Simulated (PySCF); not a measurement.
Job file and geometry (Å, from GFN2-xTB) of an NMR shielding run on `[Se]1C(C#N)=CC[C@H]1C#N`, C$_{6}$H$_{4}$N$_{2}$Se, PySCF 2.14.0, density-fitted response routines, GIAO PBE0/pcSseg-1 NMR shielding, non-relativistic, gas phase; density fitting, a coarse starting grid and PySCF grid level 2 are the driver's defaults:

```
$ OMP_NUM_THREADS=1 python probes_run.py task.json out

{"job": {"kind": "nmr", "xc": "PBE0", "basis": "pcSseg-1"}, "charge": 0, "multiplicity": 1}
N      2.659028     2.237207    -1.875206
C      1.836397     1.588283    -1.410120
C      0.820600     0.800964    -0.846000
C      0.946826    -0.470668    -0.453567
C     -0.261283    -1.166094     0.082580
C     -1.344653    -0.129806     0.426808
C     -1.331472     0.200683     1.824974
N     -1.290184     0.461137     2.937560
Se    -0.928382     1.558224    -0.603369
H      1.875569    -1.012370    -0.540417
H     -0.632869    -1.866838    -0.672821
H     -0.004391    -1.748749     0.971800
H     -2.349575    -0.451488     0.140052
```

Q: Write the output of this run.

A: 
```
coarse grid: 58544 points
cycle   1  E = -2740.9644968364  dE =  5.169e-01  |g| = 8.733e-01  |ddm| = 3.960e+00
cycle   2  E = -2740.6404023157  dE =  3.241e-01  |g| = 1.396e+00  |ddm| = 1.772e+00
cycle   3  E = -2741.0253625448  dE = -3.850e-01  |g| = 4.072e-01  |ddm| = 1.457e+00
cycle   4  E = -2741.0580829611  dE = -3.272e-02  |g| = 7.920e-02  |ddm| = 3.000e-01
cycle   5  E = -2741.0588217424  dE = -7.388e-04  |g| = 3.309e-02  |ddm| = 1.131e-01
cycle   6  E = -2741.0591140251  dE = -2.923e-04  |g| = 1.083e-02  |ddm| = 4.342e-02
cycle   7  E = -2741.0591353773  dE = -2.135e-05  |g| = 4.040e-03  |ddm| = 1.116e-02
cycle   8  E = -2741.0591388316  dE = -3.454e-06  |g| = 1.518e-03  |ddm| = 4.402e-03
final grid: 123800 points
cycle   9  E = -2741.0591624130  dE =  1.765e-06  |g| = 3.180e-03  |ddm| = 4.177e-03
cycle  10  E = -2741.0591527647  dE =  9.648e-06  |g| = 7.255e-03  |ddm| = 8.045e-03
cycle  11  E = -2741.0591646878  dE = -1.192e-05  |g| = 5.345e-04  |ddm| = 5.647e-03
cycle  12  E = -2741.0591647513  dE = -6.356e-08  |g| = 8.446e-05  |ddm| = 4.900e-04
cycle  13  E = -2741.0591647533  dE = -1.944e-09  |g| = 1.275e-05  |ddm| = 1.075e-04
cycle  14  E = -2741.0591647533  dE = -2.183e-11  |g| = 7.088e-06  |ddm| = 1.408e-05
converged SCF energy = -2741.0591647533

GIAO shielding tensors (ppm)
atom      isotropic    diamagn.    paramagn.     s11        s22        s33       span
  0 N      -63.224     339.608    -402.832   -219.336   -189.255    218.920    438.255
  1 C       69.489     256.137    -186.648    -47.135    -43.514    299.115    346.250
  2 C       64.528     257.355    -192.827    -26.682     96.630    123.635    150.317
  3 C       39.928     249.416    -209.488    -60.845     56.682    123.946    184.791
  4 C      139.343     245.226    -105.883    109.619    147.567    160.844     51.225
  5 C      150.913     246.501     -95.588    106.990    171.241    174.508     67.517
  6 C       61.862     259.599    -197.737    -64.406    -48.958    298.949    363.354
  7 N      -43.537     338.428    -381.965   -205.254   -178.893    253.536    458.789
  8 Se    1027.833    2994.085   -1966.252    372.422    898.337   1812.739   1440.317
  9 H       25.418      30.012      -4.594     23.029     23.971     29.254      6.225
 10 H       28.184      27.940       0.244     23.529     26.173     34.850     11.321
 11 H       28.273      28.480      -0.207     23.671     27.020     34.128     10.457
 12 H       27.683      27.607       0.076     23.420     25.231     34.398     10.979
```

Relativistic effects, spin–orbit coupling among them, are left out; they matter for Se and for the light atoms bonded to it.

Size and cost of the density-fitted run: 197 basis functions, 19 s wall time on 1 thread of an AMD EPYC 9R45 96-Core, shared host; peak memory 0.83 GiB.
